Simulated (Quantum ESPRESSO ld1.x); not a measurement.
The numbers below are computed, except where a source is named.
Q: The mean radii <r> (bohr) of the occupied orbitals of an atom or ion are listed with their occupations. Code: ld1.x of Quantum ESPRESSO 7.5. Model: Dirac Kohn-Sham, PW91, spin-unpolarised, spherical densities, point nucleus.

orbital  occ.      <r>
1s1/2       2  0.01408
2s1/2       2  0.05841
2p1/2       2  0.04745
2p3/2       4  0.05741
3s1/2       2   0.1520
3p1/2       2   0.1430
3p3/2       4   0.1610
3d3/2       4   0.1390
3d5/2       6   0.1443
4s1/2       2   0.3314
4p1/2       2   0.3302
4p3/2       4   0.3662
4d3/2       4   0.3641
4d5/2       6   0.3750
4f5/2       6   0.3672
4f7/2       8   0.3726
5s1/2       2   0.6959
5p1/2       2   0.7258
5p3/2       4   0.8027
5d3/2       4   0.8985
5d5/2       6   0.9240
6s1/2       2    1.425
6p1/2       1    1.533

Name the element and its charge. Open shells, if any, fill j = l - 1/2 first.

A: Z = 90, thorium, charge +9: Th9+ in [Hg] 6p1. The 1s radius gives Z: for a bare nucleus <r> = (2 gamma + 1)/(2Z) with gamma = sqrt(1 - (Z/c)^2), 0.01393 bohr for Z = 90, and screening makes it slightly larger (0.01408 here). The occupations add up to 81, and the charge is Z minus that.

The calculation behind this needed 1.1 s of wall time on one thread (processor not recorded).
